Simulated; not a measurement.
No95+, configuration [He] 2s2 2p3 (the NIST ground configuration). All-electron calculation, Dirac Kohn-Sham, PBE, spin-unpolarised, spherical densities, point nucleus; open shells are shared between the two j in proportion to 2j + 1. Program: a radial shooting solver on a logarithmic mesh with Libxc functionals.

Radial electron density D(r) = 4 pi r^2 rho(r):

r (bohr)   D(r) (e/bohr)
0.0008358          32.50
0.001029           41.20
0.001267           51.73
0.001572           64.74
0.001936           79.19
0.002384           95.18
0.002935           111.9
0.003642           128.8
0.004485           142.6
0.005521           151.8
0.006853           154.0
0.008437           147.8
0.01039            133.8
0.01279            115.5
0.01587            98.21
0.01954            89.51
0.02406            91.44
0.02986            100.2
0.03677            104.5
0.04527            94.68
0.05574            69.98
0.06917            38.96
0.08517            16.14
0.1049             4.598
0.1301            0.7720
0.1602           0.07909
0.1973          0.004156

D(r) has 2 maxima, at r = 0.00653, 0.0359 bohr, and minima at 0.0208 bohr, inside which lie 2.33 electrons.

Cost: the calculation behind this took 0.05 s of wall time on one thread (processor not recorded).
